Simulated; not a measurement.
`[F][InH][SeH]` + `OCO` → `OC(O)[SeH]` + `[F][InH2]`  (formal exchange of groups at the Se–In bond)

Gas-phase electronic energies from the program, PBE0-D4/def2-TZVP geometries. CBS: MP2 limit from def2 TZ/QZ plus the TZ coupled-cluster correction, frozen cores. This one scheme is used for every species. DFT in def2-TZVPP. B3LYP here is the variant with VWN-RPA as its local correlation; programs differ in this. def2 core potentials past Kr. For In, Se outer-core shells are correlated without core-valence functions, which leaves a few kJ/mol of doubt a bond. Scalar relativity is left out up to krypton. One conformer a species, not always the lowest.

```
             level  ΔE (kcal/mol)  difference from CCSD(T)/CBS
            PBE-D4           36.8                         -4.1
         r2SCAN-D4           38.0                         -2.9
           PBE0-D4           38.9                         -2.0
          B3LYP-D4           38.7                         -2.2
           ωB97X-V           39.0                         -1.9
           ωB97M-V           38.9                         -2.0
            B2PLYP           40.3                         -0.6
               PBE           37.4                         -3.5
            r2SCAN           38.2                         -2.7
              PBE0           39.4                         -1.5
             B3LYP           39.8                         -1.1
     HF/def2-TZVPP           44.4                          3.5
    MP2/def2-TZVPP           40.5                         -0.4
SCS-MP2/def2-TZVPP           40.3                         -0.6
   CCSD/def2-TZVPP           40.4                         -0.5
CCSD(T)/def2-TZVPP           39.5                         -1.4
     HF/def2-QZVPP           44.4                          3.5
    MP2/def2-QZVPP           41.3                          0.4
SCS-MP2/def2-QZVPP           41.0                          0.1
      HF/CBS(def2)           44.4                          3.5
     MP2/CBS(def2)           41.9                          1.0
    CCSD/CBS(def2)           41.8                          0.9
       CCSD(T)/CBS           40.9                            0
```

Largest T1 diagnostic among the species: 0.016.

In def2-TZVPP, CCSD(T) changes the Hartree–Fock value by −4.9 kcal/mol (the triples alone add −0.9 kcal/mol) and MP2 changes it by −4.0 kcal/mol. The D4 term adds −1.0 kcal/mol with B3LYP and −0.5 kcal/mol with PBE0; it sums over pairs of atoms, weighted by their polarisabilities, and B3LYP, whose exchange is more repulsive, gets the larger term. From PBE to PBE0 (25 % exact exchange), in def2-TZVPP and without D4, ΔE moves by +2.0 kcal/mol.

CCSD(T)/CBS has its own doubt, a few kJ/mol and more with outer-core shells, so smaller differences from it don't rank the levels.

Wall times of runs on species here (4 to 8 atoms): PBE-D4/def2-TZVPP single point (4 runs), 0.9 to 3.5 s each on 2 threads; r2SCAN-D4/def2-TZVPP single point (4 runs), 1.4 to 6 s each on 2 threads; wB97X-V/def2-TZVPP single point (4 runs), 2 to 16 s each on 2 threads; CCSD(T)/def2-TZVPP single point (4 runs), 5.5 to 96 s each on 2 threads, plus one NVIDIA H100 GPU for one of the runs; PBE0-D4/def2-TZVP relaxation (4 runs), 6 to 42 s each on 2 threads; PBE0-D4/def2-TZVP vibrational analysis (3 runs), 18 s to 2.7 min each on 2 threads. They ran on AMD EPYC 7R13 or Intel Xeon 6975P-C (where recorded). Some hosts and some GPUs were shared, so the times are rough. The program was a development build.
